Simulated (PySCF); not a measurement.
C4H6NPSi.
SMILES: `c1ncpcc1[SiH3]`

The closed-shell SCF was solved with PySCF and density fitting under several settings on one GFN2-xTB geometry (grid level 2 and gas phase unless stated).

| settings | basis functions | SCF cycles | E (Eh) | HOMO (eV) | LUMO (eV) | dipole (D) |
| --- | --- | --- | --- | --- | --- | --- |
| PBE0/pcSseg-1 | 163 | 14 | -841.0460 | -7.13 | -1.97 | 1.61 |
| PBE0/def2-SVPD | 196 | 14 | -840.7603 | -7.12 | -1.96 | 1.57 |
| PBE0/pcSseg-1, energy threshold 1e-07 Eh | 163 | 9 | -841.0460 | -7.13 | -1.97 | 1.61 |
| B97-2/STO-3G, grid level 1, fitting basis def2-universal-jkfit | 49 | 10 | -831.8443 | -3.79 | 1.25 | 2.02 |
| BHandHLYP/def2-SVPD | 196 | 13 | -841.1244 | -8.22 | -0.97 | 1.64 |

Problem. Estimate the rows for these settings: (1) KT2/def2-SVPD, IEF-PCM acetone, level shift 0.2 Eh, start guess huckel; (2) mPW1PW91/def2-SVPD, grid level 4.

Solution. 
| settings | basis functions | SCF cycles | E (Eh) | HOMO (eV) | LUMO (eV) | dipole (D) |
| --- | --- | --- | --- | --- | --- | --- |
| KT2/def2-SVPD, IEF-PCM acetone, level shift 0.2 Eh, start guess huckel | 196 | 14 | -850.3301 | -5.93 | -2.68 | 2.14 |
| mPW1PW91/def2-SVPD, grid level 4 | 196 | 14 | -841.2340 | -7.16 | -1.96 | 1.58 |

Problem. Over all rows, what range does the HOMO–LUMO gap span?

Solution. From 3.25 eV (KT2/def2-SVPD, IEF-PCM acetone, level shift 0.2 Eh, start guess huckel) to 7.25 eV (BHandHLYP/def2-SVPD). The functional of the narrowest has no exact exchange, that of the widest 50 % exact exchange.

Problem. And the dipole moment?

Solution. From 1.57 D (PBE0/def2-SVPD) to 2.14 D (KT2/def2-SVPD, IEF-PCM acetone, level shift 0.2 Eh, start guess huckel); the largest is 1.36 times the smallest, and the median is 1.61 D.

Problem. Compare two rows with the functional PBE0: PBE0/pcSseg-1, energy threshold 1e-07 Eh and PBE0/def2-SVPD. Which energy is lower, and by how much?

Solution. PBE0/pcSseg-1, energy threshold 1e-07 Eh (163 functions) lies 0.2857 Eh or 179 kcal/mol below PBE0/def2-SVPD (196 functions). The smaller set gives the lower energy; the two sets aren't nested, so the variational bound doesn't order them by size.

Cycle counts include a coarse-grid stage where the run had one. KT2 was designed for NMR shieldings or shifts; total energies of different functionals aren't comparable. The species at its GFN2-xTB geometry.

Wall-clock times with 13 atoms in the input: B97-2/STO-3G NMR shielding, 7.4 s; PBE0/pcSseg-1 NMR shielding (2 runs), 25 to 29 s each; TDDFT BHandHLYP/def2-SVPD, 43 s; TDDFT mPW1PW91/def2-SVPD, 57 s; TDDFT KT2/def2-SVPD, 59 s; TDDFT PBE0/def2-SVPD, 82 s. They ran on one thread of Arm Neoverse V1 or Intel Xeon Platinum 8175M (where recorded). The times give a sense of scale, and aren't a controlled comparison. Some hosts were shared with other jobs, which can slow a run.
